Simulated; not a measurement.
`BB(C)[SiH2]F` + `CC=O` → `BC=O` + `CB(C)[SiH2]F`  (formal exchange of groups at a B–B bond)

Isolated molecules relaxed with PBE0-D4/def2-TZVP; ΔE leaves out vibrations. CCSD(T)/CBS adds triple-zeta CCSD(T) − MP2 to the extrapolated MP2 energy (def2 sets, frozen cores). This one scheme is used for every species. Functionals use def2-TZVPP. One conformer a species, not always the lowest.

```tsv
level	ΔE (kJ/mol)	difference from CCSD(T)/CBS
r2SCAN-D4	-1.4	4.3
ωB97M-V	-4.0	1.7
B2PLYP	-4.5	1.2
HF/def2-TZVPP	10.5	16.2
MP2/def2-TZVPP	-10.1	-4.4
SCS-MP2/def2-TZVPP	-7.7	-2.0
CCSD/def2-TZVPP	-1.9	3.8
HF/def2-QZVPP	10.6	16.3
MP2/def2-QZVPP	-10.1	-4.4
SCS-MP2/def2-QZVPP	-7.7	-2.0
CCSD(T)/CBS	-5.7	0
```

Largest T1 diagnostic among the species: 0.021, so the coupled-cluster value is less sure than usual.

From PBE to PBE0 (25 % exact exchange), in def2-TZVPP and without D4, ΔE moves by +4.3 kJ/mol. In def2-TZVPP, CCSD(T) changes the Hartree–Fock value by −16.2 kJ/mol (the triples alone add −3.7 kJ/mol) and MP2 changes it by −20.6 kJ/mol.

CCSD(T)/CBS has its own doubt, a few kJ/mol and more with outer-core shells, so smaller differences from it don't rank the levels.

Wall times of runs on species here (6 to 13 atoms): PBE0-D4/def2-TZVPP single point (4 runs), 0.75 to 2.7 s each; CCSD(T)/def2-TZVPP single point (4 runs), 8 s to 2.3 min each. They ran on 2 to 4 threads of Arm Neoverse V1 or Intel Xeon Platinum 8488C. The hosts were shared, and the program was a development build.
